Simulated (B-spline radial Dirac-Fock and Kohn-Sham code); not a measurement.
# Form factor and incoherent scattering function of Mt⁸⁵⁺

System: meitnerium as Mt⁸⁵⁺ in the configuration [Ar] 3d6 (predicted ground configuration).

Level of theory: configuration-average Dirac-Fock orbitals; a radial finite-basis atomic code. f₀ is the Fourier transform of the spherical electron density, S the Waller-Hartree incoherent function, and s = sin θ/λ.

| s (Å⁻¹) | f₀ | S |
| --- | --- | --- |
| 0 | 24.000 | 0.000 |
| 0.05 | 23.996 | 0.004 |
| 0.1 | 23.984 | 0.015 |
| 0.15 | 23.964 | 0.033 |
| 0.2 | 23.937 | 0.059 |
| 0.25 | 23.901 | 0.093 |
| 0.3 | 23.858 | 0.133 |
| 0.35 | 23.807 | 0.181 |
| 0.4 | 23.748 | 0.235 |
| 0.45 | 23.682 | 0.297 |
| 0.5 | 23.609 | 0.366 |
| 0.6 | 23.439 | 0.523 |
| 0.7 | 23.242 | 0.705 |
| 0.8 | 23.016 | 0.912 |
| 0.9 | 22.765 | 1.142 |
| 1 | 22.488 | 1.393 |
| 1.1 | 22.188 | 1.663 |
| 1.2 | 21.867 | 1.950 |
| 1.4 | 21.164 | 2.570 |
| 1.6 | 20.394 | 3.238 |
| 1.8 | 19.572 | 3.938 |
| 2 | 18.711 | 4.658 |
| 2.5 | 16.485 | 6.467 |
| 3 | 14.308 | 8.189 |
| 3.5 | 12.325 | 9.752 |
| 4 | 10.623 | 11.138 |
| 5 | 8.132 | 13.415 |
| 6 | 6.648 | 15.163 |

f₀ starts at the number of electrons, 24, and has fallen to half at s ≈ 3.60 Å⁻¹. The sum of ⟨r²⟩ over the electrons is 0.2149 bohr².

Values without a named source are computed, but for edge energies of neutral atoms, which are taken from tables.
